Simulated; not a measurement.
Initial-state core-level shifts of the uranium ion U2+ when its valence configuration changes from [Rn] 5f4. All-electron calculation, Dirac Kohn-Sham, PBE, spin-unpolarised, spherical densities, finite nucleus; open shells are shared between the two j in proportion to 2j + 1; Fermi nuclear charge, rms radius 5.8571 fm. Program: a radial shooting solver on a logarithmic mesh with Libxc functionals. Shifts are changes of the shell-averaged eigenvalues in eV (positive: less bound); the change of the density at the nucleus, which sets a Mossbauer isomer shift, is in e/bohr^3, on a base of 6.135e+06.

| valence | 1s | 3d | 4f | 5d | density at nucleus |
|---|---|---|---|---|---|
| 5f3 7s1 | -5.468 | -6.020 | -6.012 | -5.662 | +316.7 |
| 5f3 6d1 | -3.950 | -4.442 | -4.451 | -4.088 | +79.6 |
| 5f3.5 7p0.5 | -3.241 | -3.487 | -3.487 | -3.335 | +47.8 |
| 5f3.5 7s0.5 | -2.605 | -2.863 | -2.862 | -2.712 | +149.2 |
| 5f1.5 7s0.5 7p2 | -17.826 | -19.441 | -19.352 | -18.049 | +439.5 |
| 5f2 7p2 | -14.378 | -15.593 | -15.542 | -14.606 | +235.5 |
| 5f3 7p1 | -6.749 | -7.280 | -7.272 | -6.916 | +103.0 |

Timing: 8 timed runs behind this needed 0.26 to 0.28 s of wall time each (median 0.27 s), on one thread (processor not recorded).
